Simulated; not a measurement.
The multiplicity was assumed; other spin states weren't computed. The geometry has D3d symmetry (within 0.05 Å) and had no frequency check at the DFT level, so a distortion to lower symmetry isn't ruled out.

Computed with frozen-core CCSD(T)/def2-SVP // PBE0-D3(BJ)/def2-SVP.

Input:
```yaml
crystal:
  periodic: [false, false, false]
  atoms:
    - { symbol: Zn, position_ang: [1.752298, -0.002633, 0.977211] }
    - { symbol: O, position_ang: [1.005948, 1.736502, 1.059754] }
    - { symbol: Zn, position_ang: [-0.873909, 1.516543, 0.980742] }
    - { symbol: O, position_ang: [-2.006882, 0.000397, 1.059702] }
    - { symbol: Zn, position_ang: [-0.876405, -1.517407, 0.977153] }
    - { symbol: O, position_ang: [1.003078, -1.740737, 1.055624] }
    - { symbol: O, position_ang: [2.0069, -0.00043, -1.059691] }
    - { symbol: Zn, position_ang: [0.876412, 1.517345, -0.977158] }
    - { symbol: O, position_ang: [-1.003068, 1.740695, -1.055608] }
    - { symbol: Zn, position_ang: [-1.752348, 0.0026, -0.977148] }
    - { symbol: O, position_ang: [-1.00594, -1.736528, -1.059732] }
    - { symbol: Zn, position_ang: [0.873916, -1.516547, -0.980748] }
basis:
  gaussian: { orbitals: def2-SVP }
correlation:
  method: ccsd_t
```

Output:

```
Functional definition: HF
2550 factors; integrals over basis functions are off by at most 5.6e-4 eV
mean field evaluation 1: about -302418.5656 eV, gradient 9.3e1 eV
mean field evaluation 2: about -302420.3129 eV, gradient 9.5e1 eV
mean field evaluation 4: about -302437.3845 eV, gradient 6.5e0 eV
mean field evaluation 8: about -302437.6538 eV, gradient 1.2e0 eV
mean field evaluation 16: about -302437.6579 eV, gradient 1.9e-6 eV
mean field -302437.65790806 eV, -11114.3789285137 hartree, gradient 1.9e-6 eV, S^2 0.000000; 0 other end points of the search recorded, 0 dependent functions left out
36 core orbitals not correlated
reference -302437.65790806 eV, -11114.3789285137 hartree; 78, 78 occupied and 156, 156 virtual orbitals, 2550 factors
second order -92.05570851 eV of doubles, -0.00000000 eV of singles
cycle   1  -83.30863194 eV  change     8.7e0 eV  update   3.1e-1
cycle   2  -86.67806592 eV  change    -3.4e0 eV  update   1.1e-1
cycle   3  -87.14119926 eV  change   -4.6e-1 eV  update   5.2e-2
cycle   4  -87.05849221 eV  change    8.3e-2 eV  update   1.7e-2
cycle   5  -87.02686272 eV  change    3.2e-2 eV  update   7.6e-3
cycle   6  -87.03185642 eV  change   -5.0e-3 eV  update   3.1e-3
cycle   7  -87.03432019 eV  change   -2.5e-3 eV  update   1.2e-3
cycle   8  -87.03347339 eV  change    8.5e-4 eV  update   4.5e-4
cycle   9  -87.03325781 eV  change    2.2e-4 eV  update   1.7e-4
cycle  10  -87.03357146 eV  change   -3.1e-4 eV  update   8.0e-5
cycle  11  -87.03337338 eV  change    2.0e-4 eV  update   4.1e-5
cycle  12  -87.03333953 eV  change    3.4e-5 eV  update   1.4e-5
perturbative correction -2.79440611 eV, -0.1026925305 hartree
Total energy: -302527.48565370 eV, -11117.6800372785 hartree
```

Cost: very roughly 2.8 core-hours.
